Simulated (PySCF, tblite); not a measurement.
Isomers of C8H6FO (doublet state), one GFN2-xTB conformer each. Single-point energies are computed at B3LYP/pcH-1 (PySCF, gas phase, no added dispersion term), electronic only. GFN2-xTB treats the open shell by occupation alone, and not every SCF solution was tested for stability.

```json
{"SMILES": "FCC#C[C@@H]1[C]=COC=C1", "GFN2-xTB relative energy (kJ/mol)": "257.0"}
{"SMILES": "FCC#C[C@@H]1C=[C]OC=C1", "GFN2-xTB relative energy (kJ/mol)": "243.2"}
{"SMILES": "C=[C]c1c(O)cccc1F", "GFN2-xTB relative energy (kJ/mol)": "0.0"}
```

Conformers: `[F:1][CH2:2][C:3]#[C:4][C@@H:5]1[CH:6]=[C:7][O:8][CH:9]=[CH:10]1` (doublet state) with C4–C5–C6–C7 -95°, C6–C7–O8–C9 -16°, C7–O8–C9–C10 20°, C4–C5–C10–C9 100°; `[CH2:1]=[C:2][c:3]1[c:4]([OH:5])[cH:6][cH:7][cH:8][c:9]1[F:10]` (doublet state) with C3–C4–O5–H 180°.

What does B3LYP/pcH-1 give for the same structures?

```tsv
SMILES	B3LYP/pcH-1 E (Eh)	B3LYP/pcH-1 (kJ/mol)	GFN2-xTB (kJ/mol)	point group
C=[C]c1c(O)cccc1F	-483.46418	0.0	0.0	Cs
FCC#C[C@@H]1[C]=COC=C1	-483.34334	317.3	257.0	C1
FCC#C[C@@H]1C=[C]OC=C1	-483.34326	317.5	243.2	–
```

Both levels put the same isomer lowest; measured from each level's own lowest isomer, the values differ by up to 74.3 kJ/mol (FCC#C[C@@H]1C=[C]OC=C1: 243.2 against 317.5). As drawn, the lowest has an O–H bond, which the highest lacks. Neighbours under 21 kJ/mol apart (FCC#C[C@@H]1[C]=COC=C1 and FCC#C[C@@H]1C=[C]OC=C1) can change places with a better method, another conformer or zero-point energy.

What happens when harmonic zero-point energies from GFN2-xTB frequencies are added?

```csv
SMILES,ZPE (kJ/mol),electronic (kJ/mol),with ZPE (kJ/mol)
C=[C]c1c(O)cccc1F,291.9,0.0,0.0
FCC#C[C@@H]1[C]=COC=C1,292.2,317.3,317.5
FCC#C[C@@H]1C=[C]OC=C1,292.3,317.5,317.8
```

The zero-point energies span 0.4 kJ/mol. The order is unchanged.

Wall-clock times with 16 atoms in the input: PySCF (3 runs), 98 s to 2 min each. They ran on one thread of Arm Neoverse V2. The hosts were shared with other jobs.
